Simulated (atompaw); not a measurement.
Pseudopotential generation for antimony: PAW (atompaw), PBEsol, scalar-relativistic.

atompaw 4.2.0.5 input, output lines left out:

```
Sb 51
GGA-PBESOL scalarrelativistic loggrid 1500 logderivrange -4 5 226
5 5 4 0 0 0
5 1 3
0 0 0
c
c
c
c
v
c
c
c
v
c
v
2
2.15 1.75 2.10 1.65
y
-0.6
n
y
2.3
n
y
0.05
n
bloechl besselshape
bessel
```

All-electron outer shells of the reference configuration (PBEsol, scalar-relativistic, ld1.x):

| shell | level (eV) | outermost node (bohr) | outermost maximum (bohr) |
| --- | --- | --- | --- |
| 4s | -148.62 | 0.39 | 0.73 |
| 4p | -101.63 | 0.39 | 0.76 |
| 4d | -33.45 | 0.38 | 0.84 |
| 5s | -12.88 | 0.95 | 1.90 |
| 5p | -4.84 | 1.04 | 2.35 |

Question: Does the generator finish with these settings?

Answer: No. atompaw 4.2.0.5 stopped with "atompaw: The overlap operator has at least one negative eigenvalue!": the overlap operator built from these waves and projectors is not positive definite.

The atompaw run behind this lasted 2.6 s of wall time on one thread (processor not recorded).
